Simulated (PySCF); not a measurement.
Start geometry of `[F][Zr]([F])([F])([F])(<-[n]1ccccc1)<-[n]1ccccc1` (trans-Zr(py)2F4) from a GFN2-xTB structure with every atom displaced at random (by about 0.03 Å) (Å):
```
atom  x, y, z in Å
Zr1    0.0714   -0.0778    0.0126
N2    -0.0278   -0.0249    2.1691
C3     0.9002    0.5906    2.8174
C4     1.0841    0.6345    4.2212
C5    -0.0484   -0.0181    4.8958
C6    -1.0613   -0.6160    4.2091
C7    -0.9678   -0.6193    2.8292
H8     1.7776    1.0878    2.2231
H9     1.7780    1.1447    4.8138
H10   -0.0594   -0.0003    6.0377
H11   -1.8862   -1.1348    4.7544
H12   -1.7365   -1.0900    2.2317
N13   -0.0539    0.0449   -2.2043
C14   -0.6350    0.9927   -2.8180
C15   -0.6286    0.9820   -4.2264
C16    0.0160    0.0395   -4.9051
C17    0.6624   -0.9780   -4.2271
C18    0.6113   -0.9473   -2.8154
H19   -1.0701    1.7253   -2.2233
H20   -1.1962    1.8330   -4.7328
H21   -0.0366   -0.0073   -6.0367
H22    1.1803   -1.8768   -4.7637
H23    1.1452   -1.6872   -2.2843
F24    1.8697    0.2574   -0.2619
F25   -1.8109   -0.2853   -0.2747
F26   -0.2739    1.9111    0.2715
F27    0.2438   -1.9259    0.3076
```

What comes out of this run: PBE0-D3(BJ)/def2-SVP geometry optimisation, gas phase, def2 core potentials past Kr in PySCF?

```
atom  x, y, z in Å
Zr1    0.1009   -0.0767    0.0015
N2     0.0347   -0.0118    2.3500
C3     0.9753    0.6318    3.0482
C4     0.9605    0.6717    4.4373
C5    -0.0729    0.0256    5.1114
C6    -1.0533   -0.6369    4.3765
C7    -0.9619   -0.6327    2.9899
H8     1.7614    1.1223    2.4674
H9     1.7464    1.2042    4.9750
H10   -0.1144    0.0392    6.2031
H11   -1.8814   -1.1524    4.8654
H12   -1.7027   -1.1316    2.3588
N13    0.0187   -0.0323   -2.3491
C14   -0.6155    0.9706   -2.9653
C15   -0.6865    1.0542   -4.3508
C16   -0.0765    0.0589   -5.1105
C17    0.5837   -0.9816   -4.4610
C18    0.6098   -0.9892   -3.0717
H19   -1.0686    1.7254   -2.3164
H20   -1.2107    1.8885   -4.8192
H21   -0.1137    0.0943   -6.2019
H22    1.0767   -1.7793   -5.0186
H23    1.1160   -1.7799   -2.5103
F24    2.0138    0.1811   -0.3198
F25   -1.8243   -0.3786   -0.2045
F26   -0.1644    1.8534    0.2105
F27    0.3964   -1.9839    0.3248
```

The energy falls by 45.6 kcal/mol over 14 energy and gradient evaluations, the largest force component goes from 0.1181 to 3.3e-04 Eh/bohr, and the atoms move by 0.189 Å rms after alignment. The bond that changes most is Zr1–N2 (ends: zirconium bonded to 4 F and 2 N; nitrogen bonded to 2 C and Zr), which lengthens by 0.191 Å. Bonds longer at the end by more than 0.005 Å: 16 of 28; shorter: 11. Among the angles that change most is C3–C4–H9, from 131.5° to 119.9°. Among the dihedrals that turn most is H8–C3–C4–H9, from 10° to 0°. Rotational constants go from 1142, 214.5, 213.9 to 1105, 195.7, 195.5 MHz. The orientation of the end geometry is arbitrary; only internal coordinates are fixed.

The run used 305 basis functions and 105 SCF cycles in all. Hardware: 2 threads of an AMD EPYC 9R45, no GPU, shared host. Cost: 6.5 min wall, 16 min CPU, 3.0 GiB resident at most.

PBE0-D3(BJ)/def2-SVP frequencies: not computed here.
